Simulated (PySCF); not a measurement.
The vertical singlet excitations below were computed for one of the candidates. The calculation used PySCF, TDDFT CAM-B3LYP/def2-SVPD, vertical, gas phase, core orbitals frozen in the response. Geometries: GFN2-xTB, one conformer each.

```csv
state,E (eV),λ (nm),f
S1,4.98,249.0,0.106
S2,5.38,230.6,0.232
S3,5.49,226.0,0.0003
S4,6.05,205.0,0.017
S5,6.14,201.9,0.0045
S6,6.39,194.2,0.035
S7,6.41,193.3,0.0006
S8,6.56,189.1,0.0020
```

Orbital energies (eV): HOMO-3 -10.98, HOMO-2 -9.52, HOMO-1 -9.50, HOMO -6.56, LUMO 1.06, LUMO+1 1.38, LUMO+2 1.70.

Question: Which candidate is it? All have the formula C6H11P.
A. `C#CCP(=C)(C)C`
B. `C(C(C)(C#P)C)C`
C. `C=C(C)PC1CC1`
D. `C(#C)CPC(C)C`

Answer: A. Its S1 lies at 4.98 eV; the nearest of the others has S1 at 4.29 eV. S1 is HOMO→LUMO (79%), HOMO→LUMO+3 (13%). Löwdin shares by element: HOMO carbon 52% or more, phosphorus 17%, hydrogen 14% or more (atoms not listed hold the other 17%); LUMO carbon 42% or more (atoms not listed hold the other 58%). At the same level the other candidates give, for their lowest levels:
- `CCC(C)(C)C#P`: 4.29 eV (f 0.000); 4.64 eV (f 0.001); 4.64 eV (f 0.001); 7.17 eV (f 0.070); 7.19 eV (f 0.014); T1 3.32 eV; HOMO -8.60, LUMO 0.23 eV
- `C#CCPC(C)C`: 6.45 eV (f 0.013); 6.51 eV (f 0.007); 6.59 eV (f 0.111); 6.74 eV (f 0.017); 6.80 eV (f 0.006); T1 5.39 eV; HOMO -8.34, LUMO 1.14 eV
- `C=C(C)PC1CC1`: 5.90 eV (f 0.160); 6.27 eV (f 0.020); 6.59 eV (f 0.027); 6.93 eV (f 0.034); 7.11 eV (f 0.170); T1 4.22 eV; HOMO -7.84, LUMO 1.13 eV

Shape of the structure used: `[CH:1]#[C:2][CH2:3][P:4](=[CH2:5])([CH3:6])[CH3:7]`: C2–C3–P4–C5 180°.
Triplets come from the Tamm–Dancoff approximation.

Time and hardware: 4 timed runs behind this (TDDFT CAM-B3LYP/def2-SVPD; inputs of 18 atoms) needed 54 s to 2.4 min of wall time each, on one thread of Arm Neoverse V1 or Intel Xeon Platinum 8259CL (where recorded). Some hosts were shared with other jobs.
